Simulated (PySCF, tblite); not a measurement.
Compound: C8H8F2.
Z-matrix (Å and degrees, GFN2-xTB geometry), rows numbered from 1:
```
F 
C   1  1.3563
F   2  1.3639  1  105.87
C   2  1.4914  1  111.82  3   121.48
C   4  1.3489  2  127.38  1    -8.21
C   5  1.4657  4  108.26  2  -179.87
C   6  1.4682  5  104.92  4     0.34
C   7  1.3442  6  108.78  5    -0.30
C   6  1.5216  5  121.89  4   145.62
C   9  1.4772  6   60.97  5   110.31
H   2  1.1035  1  107.60  3  -113.98
H   5  1.0733  4  127.32  2     0.58
H   7  1.0737  6  123.70  5   179.72
H   8  1.0740  4  123.90  2     0.15
H   9  1.0788  6  116.54 10  -110.02
H   9  1.0789  6  116.53 10   110.12
H  10  1.0787  6  116.49  9   110.01
H  10  1.0790  6  116.53  9  -110.03
```

Method used: PBE0/pcSseg-1 in PySCF (dipole) on a GFN2-xTB geometry, gas phase.

Masses are those of the commonest isotopes; rigid-rotor values at the optimised geometry. The values belong to one conformer with, in the numbering `[F:1][CH:2]([F:3])[C:4]1=[CH:5][C:6]2([CH:7]=[CH:8]1)[CH2:9][CH2:10]2`, F1–C2–C4–C5 -8°.

(1) What are A, B and C (cm⁻¹)?

(2) Classify the top.

(3) Is it planar, by Δ = Ic − Ia − Ib?

(4) Give the other two planar moments, Paa and Pbb, and the rms extents of the mass along the axes.

(5) Predict some low-J microwave lines.

(6) Estimate the classical rotational partition function at 25 K, 100 K and 500 K.

Results:

(1) Ia = 162.02, Ib = 644.48, Ic = 728.91 u·Å²; 505379 MHz·u·Å²/I gives 3119, 784.2 and 693.3 MHz, that is A = 0.10404, B = 0.02616, C = 0.02313 cm⁻¹.

(2) A near-prolate asymmetric top; Ray's κ = -0.925.

(3) Not planar: Δ = Ic − Ia − Ib = -77.59 u·Å². For a rigid frame Δ = −2 Σ m c², so Σ m c² = 38.79 u·Å² lies off the ab plane: 8.45 from hydrogen and 30.34 from heavier atoms. The atom farthest from that plane is 1.59 Å away.

(4) Paa = Σ m a² = (Ib + Ic − Ia)/2 = 605.68 and Pbb = Σ m b² = (Ia + Ic − Ib)/2 = 123.23 u·Å². With the mass M = 142.06 u, the rms extents √(P/M) along a, b and c are 2.06, 0.93, 0.52 Å.

(5) The dipole components are |μa| = 3.12 D, |μb| = 0.33 D, |μc| = 0.99 D. The squared components, which scale the intensities, stand as 1.00 : 0.01 : 0.10 (a : b : c). Some lines, for components of 0.1 D or more:

| type | branch | J(Ka,Kc) | MHz | lower level (cm⁻¹) |
| --- | --- | --- | --- | --- |
| a | Q | 3(1,2) ← 3(1,3) | 545 | 0.366 |
| c | Q | 3(1,3) ← 3(0,3) | 2119 | 0.295 |
| c | Q | 1(1,1) ← 1(0,1) | 2335 | 0.049 |
| b | Q | 1(1,0) ← 1(0,1) | 2426 | 0.049 |
| c | R | 1(1,0) ← 0(0,0) | 3903 | 0.000 |
| a | R | 3(2,1) ← 2(2,0) | 4443 | 0.466 |
| b | Q | 3(2,2) ← 3(1,3) | 7415 | 0.366 |
| c | R | 2(2,1) ← 1(1,1) | 10142 | 0.127 |
| b | R | 3(2,2) ← 2(1,1) | 11438 | 0.232 |
| c | R | 3(2,1) ← 2(1,1) | 11450 | 0.232 |
| b | R | 3(2,1) ← 2(1,2) | 11723 | 0.223 |

(6) Point group C1, symmetry number σ = 1; q = (√π/σ)·√((kT/h)³/(ABC)), k/h = 20836.6 MHz/K: 16200 at 25 K, 129000 at 100 K, 1450000 at 500 K.

Its GFN2-xTB frequencies are all real (lowest 20 cm⁻¹). Constants of a rigid frame at the computed geometry: no zero-point averaging, no centrifugal distortion.

On one thread of an Arm Neoverse N1, shared host, this took 76 s of wall time (grids of density and orbitals included) and 0.94 GiB of memory at its peak. This is the PBE0/pcSseg-1 job that gave the dipole, with the shieldings it also computed.
